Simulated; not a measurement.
Input for the program:
Input:
```yaml
crystal:
  periodic: [false, false, false]
  atoms:
    - {symbol: N, position_ang: [-0.00000000, -0.00000000, -0.61625478]}
    - {symbol: O, position_ang: [0.00000000, 0.00000000, 0.53922293]}
basis:
  gaussian:
    orbitals: pc-1.json
hamiltonian:
  xc: pbe
magnetization: {spin_polarized: true, initial_magnetization: 1}
```
The basis file holds pc-1 in the JSON format of the Basis Set Exchange.

Problem. Estimate the number of basis functions that PBE/pc-1 returns for this input.

Solution. 28

Problem. Estimate the total energy that PBE/pc-1 returns for this input.

Solution. -129.7387 Eh

Problem. Estimate the <S^2> that PBE/pc-1 returns for this input.

Solution. 0.751
